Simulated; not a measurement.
Effect of the nuclear size on the dubnium ion Db+, [Rn] 5f14 6d2 7s2. Calculated with a radial shooting solver on a logarithmic mesh with Libxc functionals: Dirac Kohn-Sham, BLYP, spin-unpolarised, spherical densities, finite nucleus; open shells fill j = l - 1/2 first; Fermi nuclear charge, rms radius 5.96 fm. The rms radius is varied about that value; shifts are against it.

rms radius (fm)  total energy shift (eV)  density at nucleus (e/bohr^3)  1s1/2 shift (meV)  2s1/2 shift (meV)  6s1/2 shift (meV)  6p1/2 shift (meV)  7s1/2 shift (meV)  6d3/2 shift (meV)  7p1/2 (empty) shift (meV)
4.8692                              -452                      2.201e+07            -166000             -32600               -126              -5.89              -11.7               7.42                       1.85
5.7513                             -87.9                      1.932e+07             -32400              -6340              -24.5              -1.16              -2.28               1.45                      0.360
5.9599                                 0                      1.879e+07              0.000              0.000              0.000              0.000              0.000              0.000                      0.000
6.1447                              78.5                      1.834e+07              28900               5650               21.9               1.04               2.03              -1.29                     -0.320
6.687                                312                      1.716e+07             115000              22400               86.9               4.15               8.06              -5.12                      -1.27

Slopes of the eigenvalues against <r^2> in GHz/fm^2, as finite differences over the two radii next to the reference (eigenvalue slopes, not the field-shift constants of lines): 1s1/2 3170000, 2s1/2 619000, 6s1/2 2400, 6p1/2 114, 7s1/2 223, 6d3/2 -141, 7p1/2 (empty) -35.1.

Run times: 5 timed runs behind this took 0.48 s of wall time each, on one thread (processor not recorded).
